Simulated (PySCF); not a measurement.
Spectrum to structure. Level of theory: TDDFT CAM-B3LYP/def2-SVPD, vertical, gas phase, core orbitals frozen in the response (PySCF 2.14.0, density-fitted response routines). Geometries: GFN2-xTB, one conformer each.

| state | E (eV) | f |
| --- | --- | --- |
| S1 | 3.19 | 0.0047 |
| S2 | 4.05 | 0.0001 |
| S3 | 5.34 | 0.064 |
| S4 | 5.63 | 0.0001 |
| S5 | 6.12 | 0.0003 |
| S6 | 6.35 | 0.231 |
| S7 | 6.46 | 0.0005 |
| S8 | 6.80 | 0.0037 |

Question: Which structure fits?
A. `n1c(Cl)nncc1`
B. `CC/C(C#N)=C/F`
C. `Cc1cnnnc1Cl`

Answer: A. Its S1, at 3.19 eV, is the lowest among the candidates; the nearest of the others has S1 at 3.74 eV. S1 is HOMO→LUMO (99%). Löwdin shares by element: HOMO nitrogen 78%, carbon 8% or more; LUMO nitrogen 63%, carbon 19% or more (atoms not listed hold the other 18%). At the same level the other candidates give, for their lowest levels:
- `CC/C(C#N)=C/F`: 6.31 eV (f 0.324); 6.74 eV (f 0.000); 6.99 eV (f 0.001); 7.51 eV (f 0.011); 7.96 eV (f 0.057); T1 3.71 eV; HOMO -9.31, LUMO -0.31 eV
- `Cc1cnnnc1Cl`: 3.74 eV (f 0.005); 3.99 eV (f 0.000); 4.57 eV (f 0.000); 4.71 eV (f 0.005); 5.74 eV (f 0.025); T1 2.76 eV; HOMO -8.75, LUMO -0.87 eV
Triplets come from the Tamm–Dancoff approximation.

Time and hardware: 3 timed runs behind this (TDDFT CAM-B3LYP/def2-SVPD; inputs of 9 to 13 atoms) took 33 to 92 s of wall time each, on one thread of Arm Neoverse N1 or Arm Neoverse V1 (where recorded). Some hosts were shared, so the times are rough.
